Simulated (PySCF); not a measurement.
Several orderings of computed values.

All species are isolated and taken at one optimised geometry, non-relativistic unless stated; the electronic structure was computed with PySCF and density fitting.

Dipoles, sizes and rotational constants follow the conformer. The torsions of the flexible species, by atom-mapped SMILES:
- `[CH2:1]=[CH:2][c:3]1[cH:4][cH:5][cH:6][cH:7][c:8]1[SH:9]`: C1–C2–C3–C4 38°, H–S9–C8–C7 -161°
- `[CH2:1]=[C:2]([O:3][CH3:4])[C:5](=[O:6])[CH:7]=[O:8]`: C1–C2–O3–C4 2°, C1–C2–C5–O6 9°, C2–C5–C7–O8 87°
- `[O:1]=[S:2](=[O:3])([F:4])[NH:5][S:6](=[O:7])(=[O:8])[F:9]`: O1–S2–N5–S6 40°, S2–N5–S6–O7 167°
- `[CH3:1][CH2:2]/[C:3]([F:4])=[CH:5]/[C:6]#[N:7]`: C1–C2–C3–F4 -69°
- `[F:1][CH2:2][c:3]1[cH:4][cH:5][cH:6][nH:7]1`: F1–C2–C3–C4 122°
- `[CH3:1][C:2](=[O:3])[O:4][SiH2:5][CH2:6][SiH3:7]`: C1–C2–O4–Si5 -178°, C2–O4–Si5–C6 -178°, O4–Si5–C6–Si7 5°

The conformers of `FC1=CPCC1` and `C=N[SiH]1SCCS1` aren't listed.

(1) Rank by HOMO energy, lowest first (PBE0/def2-SVPD at GFN2-xTB geometries).
A. `CC/C(F)=C/C#N`
B. `Clc1ccnnn1`
C. `O=S(=O)(F)NS(=O)(=O)F`
D. `FC1=CPCC1`
E. `C(C(C(=C)OC)=O)=O`
F. `c1c(S)c(C=C)ccc1`

(2) Rank by electronic spatial extent ⟨r²⟩ about the centre of nuclear charge, highest first (PBE0/def2-SVPD at GFN2-xTB geometries).
A. `C(/C=C(\F)CC)#N`
B. `Clc1ccnnn1`
C. `C=Cc1ccccc1S`
D. `C=C(OC)C(=O)C=O`
E. `FCC1=CC=CN1`

(3) Rank by lowest singlet excitation, lowest first (TDDFT PBE0/def2-SVPD at GFN2-xTB geometries).
A. `CC/C(F)=C/C#N`
B. `FCc1ccc[nH]1`
C. `C=CC1=CC=CC=C1S`
D. `O=S(=O)(F)NS(=O)(=O)F`
E. `C=N[SiH]1SCCS1`
F. `FC1=CPCC1`
G. `C=C(OC)C(=O)C=O`
H. `Clc1ccnnn1`

(4) Rank by static isotropic polarisability, lowest first (PBE0/def2-SVPD at GFN2-xTB geometries).
A. `C=CC1=CC=CC=C1S`
B. `O=S(F)(=O)NS(F)(=O)=O`
C. `C=N[SiH]1SCCS1`
D. `FCc1[nH]ccc1`
E. `FC1=CPCC1`
F. `CC/C(F)=C/C#N`

(5) Rank by smallest rotational constant, highest first (GFN2-xTB).
A. `CC/C(F)=C/C#N`
B. `FCc1ccc[nH]1`
C. `n1ccnc(n1)Cl`
D. `O=S(=O)(F)NS(=O)(=O)F`
E. `CC(=O)O[SiH2]C[SiH3]`
F. `Cc1cnnnc1Cl`

(6) Rank by dipole moment, highest first (PBE0/def2-SVPD at GFN2-xTB geometries).
A. `FS(NS(=O)(F)=O)(=O)=O`
B. `FCc1ccc[nH]1`
C. `C=C(OC)C(=O)C=O`
D. `CC/C(F)=C/C#N`

## Answers

(1) C (-10.43 eV), A (-7.96 eV), B (-7.43 eV), E (-7.32 eV), D (-6.80 eV), F (-6.40 eV).

(2) C (1410 bohr²), D (994 bohr²), A (921 bohr²), B (801 bohr²), E (735 bohr²).

(3) G (3.29 eV), H (3.40 eV), E (3.93 eV), C (4.34 eV), F (5.62 eV), B (5.80 eV), A (6.22 eV), D (8.09 eV).

(4) B (58.3 au), D (65.2 au), F (67.8 au), E (69.3 au), C (108.9 au), A (116.4 au).

(5) B (1.591 GHz), C (1.373 GHz), A (1.270 GHz), F (1.065 GHz), D (0.945 GHz), E (0.790 GHz).

(6) D (5.64 D), C (4.47 D), A (2.66 D), B (1.60 D).

Time and hardware: 11 timed runs behind this (inputs of 9 to 17 atoms) needed 31 s to 1.9 min of wall time each (median 40 s), on one thread of various Arm Neoverse and Intel Xeon processors (where recorded). Some hosts were shared with other jobs, which can slow a run.
